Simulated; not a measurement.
The numbers below are computed, except where a source is named.
Valence configurations of the lawrencium ion Lr+ (all share [Rn]). Level of theory: Dirac Kohn-Sham, PBE, spin-unpolarised, spherical densities, point nucleus; open shells fill j = l - 1/2 first (a radial shooting solver on a logarithmic mesh with Libxc functionals). Energies are relative to 5f14 7s2; eigenvalues in eV.

valence           E (eV)  e(5f5/2)  e(5f7/2)  e(6d3/2)  e(7p1/2)  e(7s1/2)
5f14 7s2           0.000   -20.880   -18.228         -         -   -11.473
5f14 6d0.5 7s1.5   1.478   -20.134   -17.484    -8.137         -   -11.156
5f14 6d1 7s1       3.017   -19.442   -16.794    -7.727         -   -10.861
5f14 6d2           6.253   -18.226   -15.582    -7.019         -         -
5f14 7p2           8.820   -23.277   -20.620         -    -8.310         -
5f13 7s2 7p1      14.216   -28.878   -26.106         -    -8.665   -13.596
5f13 6d1 7s1 7p1  16.075   -27.091   -24.326   -10.855    -8.178   -12.897
5f13 7s1 7p2      19.195   -29.998   -27.224         -    -9.176   -14.202
5f12 6d2 7s2      26.401   -30.981   -28.106   -11.285         -   -12.845
5f12 6d3 7s1      28.154   -29.221   -26.351   -10.206         -   -12.144

NIST lists [Rn] 5f14 7s2 as the ground configuration; this level of theory agrees among the configurations tried. The energies are those of spherical spin-averaged densities, not of single terms.

Time and hardware: 10 timed runs behind this took 0.3 to 0.34 s of wall time each (median 0.32 s), on one thread of Arm Neoverse N1. The hosts were shared with other jobs, which can slow a run.
